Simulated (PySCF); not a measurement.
Order these species by their calculated properties.

All species are isolated and taken at one optimised geometry, non-relativistic unless stated; the electronic structure was computed with PySCF and density fitting.

The conformers computed, where there is a choice (atom-mapped SMILES and torsion angles):
- `[Cl:1][B:2]([Cl:3])[c:4]1[cH:5][cH:6][cH:7][o:8]1`: Cl1–B2–C4–C5 0°
- `[CH2:1]=[CH:2][C:3](=[O:4])[Cl:5]`: C1–C2–C3–O4 2°
- `[CH2:1]=[C:2]=[CH:3][C:4](=[O:5])[O:6][CH3:7]`: C2–C3–C4–O5 0°, C3–C4–O6–C7 180°
- `[CH2:1]=[CH:2][C:3]1=[CH:4][GeH2:5][CH:6]=[CH:7]1`: C1–C2–C3–C4 177°
- `[CH3:1][O:2][c:3]1[cH:4][cH:5][cH:6][o:7]1`: C1–O2–C3–C4 180°

The conformers of `C#CC1=C[CH2][GeH2][CH2]1` aren't listed.

Task: Rank by static isotropic polarisability, highest first (CAM-B3LYP/def2-SVPD at PBE0-D3(BJ)/def2-SVP geometries).
A. `ClB(Cl)C1=CC=CO1` (C4H3BCl2O)
B. `FCCl` (CH2ClF)
C. `C=C=CC(OC)=O` (C5H6O2)
D. `C=CC(=O)Cl` (C3H3ClO)

Result: A (92.2 au), C (72.4 au), D (55.7 au), B (29.9 au).

Task: Rank by HOMO–LUMO gap, highest first (CAM-B3LYP/def2-SVPD at PBE0-D3(BJ)/def2-SVP geometries).
A. `COc1ccco1` (C5H6O2)
B. `C=C=CC(=O)OC` (C5H6O2)
C. `ClB(Cl)c1ccco1` (C4H3BCl2O)
D. `C=CC(=O)Cl` (C3H3ClO)
E. `[H][Ge]([H])([H])[c]1ccccc1` (C6H8Ge)
F. `FCCl` (CH2ClF)
G. `C=CC1=[CH][GeH2][CH]=C1` (C6H8Ge)
H. `C#CC1=C[CH2][GeH2][CH2]1` (C6H8Ge)

Result: F (11.46 eV), B (9.32 eV), E (9.01 eV), D (8.82 eV), A (8.47 eV), H (8.36 eV), C (7.56 eV), G (7.19 eV).

Task: Rank by smallest rotational constant, highest first (PBE0-D3(BJ)/def2-SVP).
A. `FCCl` (CH2ClF)
B. `C(C=C)(=O)Cl` (C3H3ClO)
C. `[GeH2]1[CH]=CC(C=C)=[CH]1` (C6H8Ge)
D. `ClB(Cl)c1ccco1` (C4H3BCl2O)
E. `COc1ccco1` (C5H6O2)

Result: A (5.184 GHz), B (2.063 GHz), E (1.718 GHz), C (0.868 GHz), D (0.710 GHz).

Task: Give the two extremes of that set in cm⁻¹.

Result: `ClB(Cl)c1ccco1`: 0.0237 cm⁻¹; `FCCl` (CH2ClF): 0.1729 cm⁻¹.

Task: Rank by lowest singlet excitation, lowest first (TDDFT CAM-B3LYP/def2-SVPD at PBE0-D3(BJ)/def2-SVP geometries).
A. `ClB(Cl)c1ccco1` (C4H3BCl2O)
B. `C=C=CC(=O)OC` (C5H6O2)
C. `FCCl` (CH2ClF)
D. `c1ccoc1OC` (C5H6O2)
E. `C=CC(=O)Cl` (C3H3ClO)
F. `C=CC1=[CH][GeH2][CH]=C1` (C6H8Ge)

Result: F (4.40 eV), E (4.54 eV), A (4.87 eV), B (5.16 eV), D (5.70 eV), C (7.50 eV).

Task: Rank by lowest triplet excitation (Tamm–Dancoff), lowest first (TDA CAM-B3LYP/def2-SVPD at PBE0-D3(BJ)/def2-SVP geometries).
A. `C=CC1=[CH][GeH2][CH]=C1` (C6H8Ge)
B. `C#CC1=C[CH2][GeH2][CH2]1` (C6H8Ge)
C. `ClCF` (CH2ClF)
D. `C1C(=CC(=O)C(C=1)=O)Cl` (C6H3ClO2)
E. `COC1=CC=CO1` (C5H6O2)
F. `c1cccc[c]1[GeH3]` (C6H8Ge)
G. `ClB(Cl)C1=CC=CO1` (C4H3BCl2O)

Result: D (1.69 eV), A (2.56 eV), G (3.22 eV), B (3.40 eV), E (3.91 eV), F (4.04 eV), C (6.79 eV).

Task: Rank by vertical ionisation energy, lowest first (ΔSCF CAM-B3LYP/def2-SVPD at PBE0-D3(BJ)/def2-SVP geometries).
A. `FCCl` (CH2ClF)
B. `COC1=CC=CO1` (C5H6O2)
C. `O=C1C=CC(Cl)=CC1=O` (C6H3ClO2)
D. `C#CC1=C[CH2][GeH2][CH2]1` (C6H8Ge)

Result: B (7.96 eV), D (8.62 eV), C (9.88 eV), A (11.79 eV).

Wall times with 5 to 15 atoms in the input: PBE0-D3(BJ)/def2-SVP geometry optimisation (5 runs), 4.7 s to 2.5 min each; TDDFT CAM-B3LYP/def2-SVPD (9 runs), 7.6 s to 6.5 min each. They ran on one thread of various Arm Neoverse and Intel Xeon processors (where recorded). The times give a sense of scale, and aren't a controlled comparison. Some hosts were shared with other jobs.
